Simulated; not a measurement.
CN, charge +1, singlet, geometry from GFN2-xTB (a state made from the parent by changing its charge); CCSD/cc-pVTZ.

The program was given this input:
Input:
```yaml
crystal:
  periodic: [false, false, false]
  atoms:
    - {symbol: C, position_ang: [-0.00000000, -0.00000000, -0.59337256]}
    - {symbol: N, position_ang: [0.00000000, 0.00000000, 0.50860505]}
basis:
  gaussian:
    orbitals: cc-pVTZ
total_charge: 1
magnetization: {spin_polarized: false}
correlation: {method: ccsd, diis_vectors: 4}
```

What the program printed (banner, timings and long lists left out):

```
Functional definition: HF
363 factors; integrals over basis functions are off by at most 8.2e-4 eV
mean field evaluation 1: about -2487.3706 eV, gradient 5.5e1 eV
mean field evaluation 2: about -2487.3742 eV, gradient 5.5e1 eV
mean field evaluation 4: about -2493.4563 eV, gradient 4.2e0 eV
mean field evaluation 8: about -2493.5531 eV, gradient 2.2e-1 eV
mean field evaluation 16: about -2493.5456 eV, gradient 3.0e0 eV
mean field evaluation 32: about -2493.5052 eV, gradient 1.2e0 eV
mean field evaluation 64: about -2489.8215 eV, gradient 3.3e1 eV
mean field evaluation 96: about -2492.5635 eV, gradient 5.7e-2 eV
mean field evaluation 128: about -2492.5635 eV, gradient 3.8e-2 eV
mean field evaluation 160: about -2492.5635 eV, gradient 2.6e-2 eV
mean field evaluation 192: about -2486.3140 eV, gradient 2.6e-2 eV
mean field evaluation 224: about -2492.5672 eV, gradient 5.2e-1 eV
mean field -2493.56511085 eV, -91.6368276245 hartree, gradient 2.9e-6 eV, S^2 0.000000; 12 other end points of the search recorded, 0 dependent functions left out; unrestricted orbitals would lower it
mean field evaluation 256: about -2497.1172 eV, gradient 1.2e-4 eV
determinant -2493.56511085 eV, -91.6368276245 hartree, with singles and doubles -2503.81056247 eV, -92.0133410269 hartree
determinant -2493.55359405 eV, -91.6364043901 hartree, with singles and doubles -2503.85492128 eV, -92.0149711833 hartree
determinant -2492.56346646 eV, -91.6000178722 hartree, with singles and doubles -2499.90530063 eV, -91.8698253015 hartree
determinant -2493.56511085 eV, -91.6368276245 hartree, with singles and doubles -2503.77181015 eV, -92.0119169056 hartree
determinant -2493.55359405 eV, -91.6364043901 hartree, with singles and doubles -2503.74139847 eV, -92.0107992968 hartree
mean field evaluation 288: about -2495.7587 eV, gradient 7.6e-2 eV
mean field evaluation 320: about -2497.1172 eV, gradient 1.1e-4 eV
mean field evaluation 352: about -2497.0895 eV, gradient 1.4e0 eV
unrestricted determinant -2497.11721490 eV, -91.7673650407 hartree, S^2 1.3934
2 core orbitals not correlated
reference -2493.55359405 eV, -91.6364043901 hartree; 4, 4 occupied and 54, 54 virtual orbitals, 363 factors
second order -10.09822834 eV of doubles, -0.00000000 eV of singles
cycle   1  -10.18780174 eV  change    2.7e-6 eV  update   2.2e-6
WARN: the results are in doubt because among natural orbitals full CI differs from the method by -0.492 eV
Total energy: -2503.74139580 eV, -92.0107991987 hartree
In doubt: among natural orbitals full CI differs from the method by -0.492 eV
```
